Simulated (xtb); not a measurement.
C₅H₅In, triplet, at the geometry of the source list (GFN-xTB shapes and energies of metal compounds can be far from the true ones) (the spin is typed, not shown lowest); GFN2-xTB (xtb 6.7.1).

This input is right and runs as meant.

Here is a job for xtb.
```
$ xtb mol.xyz --gfn 2 --chrg 0 --uhf 2 --json

# file mol.xyz
11

In     1.50180000     0.15170000    -1.54640000
C      0.36990000    -1.04090000     0.48350000
C     -0.63820000    -0.90110000    -0.48390000
C     -0.91920000     0.46900000    -0.62320000
C     -0.08390000     1.17480000     0.25720000
C      0.71380000     0.24120000     0.94120000
H      0.72700000    -1.97450000     0.89300000
H     -1.19070000    -1.70740000    -0.94410000
H     -1.72360000     0.89110000    -1.20750000
H     -0.13520000     2.23310000     0.46670000
H      1.37820000     0.46310000     1.76370000
```

It converges to -14.27691 Eh.

Edit:
```diff
-$ xtb mol.xyz --gfn 2 --chrg 0 --uhf 2 --json
+$ xtb mol.xyz --gfn 2 --chrg 0 --uhf 3 --json
```

Question: What happens when this is run?

Answer: --uhf was given the multiplicity, not the number of unpaired electrons. The program accepts it and gives the same energy as the correct input, -14.27691 Eh, so here the slip does no harm.

Edit:
```diff
-In     1.50180000     0.15170000    -1.54640000
-C      0.36990000    -1.04090000     0.48350000
-C     -0.63820000    -0.90110000    -0.48390000
-C     -0.91920000     0.46900000    -0.62320000
-C     -0.08390000     1.17480000     0.25720000
-C      0.71380000     0.24120000     0.94120000
-H      0.72700000    -1.97450000     0.89300000
-H     -1.19070000    -1.70740000    -0.94410000
-H     -1.72360000     0.89110000    -1.20750000
-H     -0.13520000     2.23310000     0.46670000
-H      1.37820000     0.46310000     1.76370000
+In    2.83799069    0.28667145   -2.92227248
+C     0.69900969   -1.96701592    0.91368258
+C    -1.20602321   -1.70283221   -0.91443847
+C    -1.73703625    0.88628155   -1.17767732
+C    -0.15854802    2.22005025    0.48603756
+C     1.34888651    0.45580194    1.77861023
+H     1.37383089   -3.73126423    1.68752543
+H    -2.25009690   -3.22651839   -1.78409043
+H    -3.25713195    1.68393495   -2.28184430
+H    -0.25549097    4.21994741    0.88193518
+H     2.60442054    0.87513217    3.33290997
```

Question: What happens when this is run?

Answer: Coordinates in bohr were typed where the program reads ångström. The run ends without an error, but with the wrong result: -12.77745 Eh against -14.27691 Eh for the correct input (940.9 kcal/mol). Signs: gradient norm 0.128 Eh/bohr in place of 0.103 Eh/bohr.

Edit:
```diff
-$ xtb mol.xyz --gfn 2 --chrg 0 --uhf 2 --json
+$ xtb mol.xyz --gfn 2 --uhf 2 --json
+# file .CHRG
+1
+
```

Question: Predict the outcome of the edited job.

Answer: A .CHRG file left from another job sets the charge, as no --chrg was typed. The run ends without an error, but with the wrong result: -14.01855 Eh against -14.27691 Eh for the correct input (162.1 kcal/mol). Signs: gap 5.73 eV in place of 0.00 eV; gradient norm 0.048 Eh/bohr in place of 0.103 Eh/bohr.

Edit:
```diff
-$ xtb mol.xyz --gfn 2 --chrg 0 --uhf 2 --json
+$ xtb mol.xyz --gfn 2 --chrg 0 --uhf 2 --optimise --json
```

Question: What happens when this is run?

Answer: An option is misspelt. The program ignores the option; the run is otherwise unchanged.
